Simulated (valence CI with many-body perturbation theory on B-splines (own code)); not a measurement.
# Questions on Mt XXXIX

Level of theory: valence CI with perturbative core correlation (CI+MBPT): three valence electrons over a frozen Dirac-Fock core [Xe] 4f14, a basis of 7 s, 7 p, 8 d, 6 f, 4 g, 1 h functions for each j, with the one-electron correlation potential Σ1 (screened to all orders), the two-electron term Σ2, the three-electron term Σ3, Breit, model QED; selected single and double excitations, second order for the rest, scaled by the run's own slope (own B-spline code, finite nucleus).

The last digits are not significant, and no measured levels were compared; by estimate large intervals hold to a few tenths of a per cent, small ones and those within an open d or f shell to about a per cent. Only levels of the ground parity were solved; by the run's estimate the other parity begins above the list, which can be wrong where configurations are misplaced.

Levels are named by their leading jj configuration (3d3/2^4 stands for four electrons in 3d with j = 3/2), which in mixed levels can hold well under half, so a name can repeat and another be missing.

Rates and lifetimes use the calculated energies. Strong lines usually hold to 10 to 20 %, long lifetimes can be off by a factor of two.

(1) What is the ground level?

(2) Name the longest-lived excited levels whose lifetime is computed, and their main decay.

(3) How well does LS coupling describe the low levels?

(4) What is the ionisation energy?

Answers

(1) (5d3/2^3) J=3/2, composition 42 % 5d³ ²D + 40 % 5d³ ⁴F + 12 % 5d³ ²P, g = 0.751.

(2) (5d3/2^2 5d5/2) J=9/2 at 281340 cm⁻¹ lives 8960 s, mostly by E2 to (5d3/2^2 5d5/2) J=5/2.

(3) Among the lowest 19 levels the leading LS term, summed over configurations, holds 57 % on average. For single configurations the figures are 57 % in LS and 99 % in jj coupling. Terms mix most in the J = 3/2 level at 267380 cm⁻¹, where the leading one holds 38 %.

(4) 1354 eV; NIST lists 1352 ± 4 eV (theoretical).

Run time: the run behind this needed 59 s of wall time on one thread of Arm Neoverse V1. The host was shared with other jobs.
